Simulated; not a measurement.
Someone meant to run HF/STO-3G on CBrF2 (SMILES F[C](F)Br), doublet, at a GFN2-xTB geometry.

The program was given this input:
Input:
```yaml
crystal:
  periodic: [false, false, false]
  atoms:
    - {symbol: F, position_ang: [-1.57352811, -1.04114216, -0.03377203]}
    - {symbol: C, position_ang: [-0.89371429, 0.04181420, 0.31289616]}
    - {symbol: F, position_ang: [-1.50674876, 1.12833503, -0.13295287]}
    - {symbol: Br, position_ang: [0.94527936, -0.02958917, -0.01076723]}
basis:
  gaussian:
    orbitals: STO-3G
hamiltonian:
  xc: hf
total_charge: 1
magnetization: {spin_polarized: true, initial_magnetization: 1}
```

It wrote (shortened):

```
Error: a molecule whose nuclei and cores have a total charge of 59 cannot have a net charge of 1 together with 1 unpaired electrons
```

Q: Why isn't this the intended calculation, and what should change?

A: The charge was typed as 1. The program stops before any SCF cycle: `Error: a molecule whose nuclei and cores have a total charge of 59 cannot have a net charge of 1 together with 1 unpaired electrons`. Mend: total_charge 0.
```diff
   xc: hf
-total_charge: 1
 magnetization: {spin_polarized: true, initial_magnetization: 1}
```
The mended run converges to -2778.10604 Eh.
